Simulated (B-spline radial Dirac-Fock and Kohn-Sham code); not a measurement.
# How the levels of plutonium move as electrons are removed

These are calculated numbers from an atomic code on a B-spline grid; the model is Dirac-Fock energy differences between relaxed states, corrected for Breit and QED terms. Each ion is free and in its tabulated ground configuration. The model has no electron correlation.

Reference: Pu¹⁵⁺, [Xe] 4f14 5d10 6s1, with L1 (2s) 23397.4 eV, L2 (2p1/2) 22550.5 eV, M1 (3s) 6225.0 eV, M2 (3p1/2) 5841.8 eV, N7 (4f7/2) 705.6 eV. Shifts from it, in eV (a dash: the subshell is empty, belongs to an open shell averaged over j, or its hole state is left out as unreliable):

| ion | configuration | L1 (2s) | L2 (2p1/2) | M1 (3s) | M2 (3p1/2) | N7 (4f7/2) |
| --- | --- | --- | --- | --- | --- | --- |
| Pu¹⁶⁺ | [Xe] 4f14 5d10 | +24.7 | +24.9 | +24.3 | +24.4 | +23.8 |
| Pu¹⁷⁺ | [Xe] 4f14 5d9 | +60.2 | +60.4 | +58.8 | +59.0 | +56.8 |
| Pu¹⁸⁺ | [Xe] 4f14 5d8 | +96.5 | +96.8 | +94.1 | +94.3 | +90.5 |
| Pu¹⁹⁺ | [Xe] 4f14 5d7 | +133.6 | +134.0 | +130.1 | +130.4 | +124.7 |
| Pu²⁰⁺ | [Xe] 4f14 5d6 | +171.5 | +172.0 | +166.8 | +167.2 | +159.6 |
| Pu²¹⁺ | [Xe] 4f14 5d5 | ? | ? | ? | ? | ? |
| Pu²²⁺ | [Xe] 4f14 5d4 | +249.7 | +250.3 | +242.3 | +243.0 | +231.1 |
| Pu²³⁺ | [Xe] 4f14 5d3 | +290.0 | +290.7 | +281.2 | +282.0 | +267.7 |
| Pu²⁴⁺ | [Xe] 4f14 5d2 | +331.0 | +331.9 | +320.7 | +321.6 | +304.9 |
| Pu²⁵⁺ | [Xe] 4f14 5d1 | +372.8 | +373.8 | +360.9 | +361.9 | +342.7 |

Q: Give the missing shifts for Pu²¹⁺.

A: L1 (2s) +210.2, L2 (2p1/2) +210.8, M1 (3s) +204.2, M2 (3p1/2) +204.8, N7 (4f7/2) +195.0 (eV).
